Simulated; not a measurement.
## Reading a saddle point

A first-order saddle point of C2H7BO, closed shell, PBE0-D4/def2-TZVP, with one imaginary mode of 1557i cm⁻¹:

```
atom    x (Å)    y (Å)    z (Å)
  B1  -0.4617   0.0779  -0.5513
  C2   0.8740   0.9817   0.3669
  O3  -0.8860   0.8551  -1.4869
  H4   0.1027   1.3045  -0.6763
  C5  -0.7190  -1.3470   0.0248
  H6   1.7026   0.2833   0.2586
  H7   0.4704   0.9700   1.3784
  H8   1.2752   1.9898   0.1900
  H9  -1.0071  -1.3138   1.0790
 H10   0.1722  -1.9769  -0.0445
 H11  -1.5232  -1.8245  -0.5389
```

Program: an electronic-structure code. Basis: def2-TZVPP and def2-QZVPP. Cores are frozen in the correlated methods. Extrapolation: Hartree–Fock as exp(−7.88 √X), correlation as X^−2.97.

Task: Which contacts change along the imaginary mode, and what lies on either side? (Judge from chemistry; the calculation decides.)

Result: By the calculation: The step is C₂H₇BO ([CH3][B]([CH3])[OH]) → CH₃BO ([CH3][B][O]) + CH₄, with the molecules in contact on both sides. Shortening one way: C2–H4; lengthening the same way: B1–C2, O3–H4.
```csv
pair,one side (Å),saddle (Å),other side (Å)
C2–H4,2.59,1.34,1.09
B1–C2,1.58,1.86,3.57
O3–H4,0.96,1.36,2.94
```

Task: Which side is lower, and how far does the saddle lie above each? (Judge from chemistry; the value comes from the calculation.)

Result: Computed: The side with B1–C2, O3–H4 short is lower by 0.301 eV; the saddle lies 2.702 eV above it and 2.401 eV above the other (CCSD(T) at an estimated basis limit (MP2 extrapolated from triple and quadruple zeta, plus CCSD(T) − MP2 in triple zeta); electronic energies).

No T1 diagnostic of these runs exceeds 0.015. The start structure is not quite a true minimum (one mode of 51i cm⁻¹).

Labels in which every atom is bracketed show which atoms are joined, not bond orders.

For scale, one of the runs: CCSD(T)/def2-TZVPP, 222 basis functions, launched by `dft run in.yaml --threads 4 --pin off --events-out ev --progress --plain --max-ram 9574MiB`. Time: 96 s of wall clock on 4 CPU threads of an Intel Xeon; the host was shared. Peak host memory: 3.7 GiB.
